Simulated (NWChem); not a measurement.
# CH8BP; SMILES of its parts BC.P

```xyz
11

B      0.7481    -0.6553     0.0000
H      1.4357    -0.5616    -1.0127
H      1.4357    -0.5616     1.0127
C     -0.3679    -1.8199     0.0000
H      0.1518    -2.7929     0.0000
H     -1.0187    -1.8163    -0.8908
H     -1.0187    -1.8163     0.8908
P     -0.0946     1.1060     0.0000
H     -0.9415     1.4688     1.0795
H     -0.9415     1.4688    -1.0795
H      0.7826     2.2173     0.0000
```
Atoms are numbered in this order, from 1.

Results from NWChem. Geometry: optimised at PBE0/def2-SVP.

Q: Taking PBE/def2-TZVPP as the yardstick, which of these has the fewest basis functions while keeping “dipole (D)” within 0.2 D of it: PBE/STO-3G; PBE/def2-TZVPD; PBE/def2-SVP; PBE/def2-TZVP; PBE/def2-SVPD?

A: PBE/def2-SVPD.
```tsv
level	basis functions	dipole (D)	relative time (rough)
PBE/STO-3G	27	5.20	1
PBE/def2-SVP	86	3.80	3
PBE/def2-SVPD	128	3.62	7
PBE/def2-TZVP	147	3.55	10
PBE/def2-TZVPD	189	3.50	20
PBE/def2-TZVPP	216	3.54	20
```

The yardstick is one finite set, not the basis-set limit.
